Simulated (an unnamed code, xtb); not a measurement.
**H4Si3Te: which of two structures lies lower**

We compare X, a singlet given by its coordinates, with Y, a singlet given by its coordinates. Both are isolated molecules in the gas phase, relaxed with PBE0-D3(BJ)/def2-SVP.

X (Å):

```xyz
8

Si   -0.0773    0.4480    0.3158
Si    0.4789    2.1227   -1.1536
Si   -1.2548    2.0479   -2.7559
Te    0.0112   -0.2822   -2.1228
H     0.8684   -0.2873    1.2090
H    -1.4683    0.4581    0.8474
H     1.9418    2.4041   -1.3010
H    -2.2213    1.8406   -1.5838
```

Close contacts (Å): Si1–Si2 2.30, Si1–Te4 2.55, Si2–Si3 2.36, Si2–Te4 2.63, Si3–Te4 2.73, Si1–H5 1.49, Si1–H6 1.49, Si2–H7 1.50, Si3–H8 1.53.

Y (Å):

```xyz
8

Si   -0.8823    1.5752   -0.9949
Si    3.2078    1.9482   -0.5628
Si    1.1333    0.9588    0.0062
Te    2.6429   -0.2200   -1.6379
H    -1.6583    2.4835   -0.0937
H    -1.7250    0.3821   -1.3142
H    -0.5536    2.3000   -2.2598
H     0.9887    0.1884    1.2806
```

Close contacts (Å): Si1–Si3 2.33, Si2–Si3 2.37, Si2–Te4 2.49, Si3–Te4 2.52, Si1–H5 1.50, Si1–H6 1.50, Si1–H7 1.49, Si3–H8 1.50.

Energies in hartree; the thermal terms are from PBE0-D3(BJ)/def2-SVP harmonic frequencies (ideal gas, rigid rotor, one conformer each, 298.15 K, 1 atm) and include the zero-point energy:

```
                               X            Y
E, CCSD(T)/def2-SVP  −1136.287565  −1136.304874
    E, MP2/def2-SVP  −1136.217594  −1136.231832
  E, MP2/def2-TZVPP  −1136.954045  −1136.961555
  zero-point energy      0.035204      0.035643
       H(298 K) − E      0.042980      0.043957
       G(298 K) − E      0.002900      0.001532
```

Task: Correct the CCSD(T) difference for the basis set by the MP2 change, then work out ΔE, ΔE₀, ΔH and ΔG for X → Y in kJ/mol (1 Eh = 2625.50 kJ/mol) and the equilibrium ratio [Y]/[X].

Result: 1. Differences Y − X: CCSD(T) −0.017309, MP2 in the small set −0.014238, MP2 in the large set −0.007510 Eh.
2. ΔE = −0.017309 + (−0.007510 − (−0.014238)) = −0.010581 Eh = −27.78 kJ/mol.
3. ΔE₀ = ΔE + ΔZPE = −0.010581 + (+0.000439) Eh = −26.63 kJ/mol.
4. ΔH = ΔE + (+0.000977) Eh = −25.22 kJ/mol.
5. ΔG = ΔE + (−0.001368) Eh = −31.37 kJ/mol, so ΔS = (ΔH − ΔG)/T = +20.6 J/(mol K).
6. kT = 0.9442 mEh, so K = [Y]/[X] = exp(−ΔG/kT) = exp(+12.66) ≈ 3.1 × 10^5.

Structure Y is favoured at this temperature. An error of 4 kJ/mol in ΔG would change K by a factor of 5. The basis-set step is large, which makes the value less sure. Mirror images and further conformers aren't counted.

Other levels gave ΔE = −23.0 (PBE0-D3(BJ)/def2-SVP); −60.7 (HF/def2-SVP); −37.4 (MP2/def2-SVP); −45.4 (CCSD(T)/def2-SVP) kJ/mol. The correlated steps freeze 19 core orbitals; the filled d shell of Te is correlated, in a basis made for valence electrons. Atoms past krypton carry core potentials in the def2 sets, without spin–orbit terms. Programs: unnamed code.

The unnamed code was a development build.
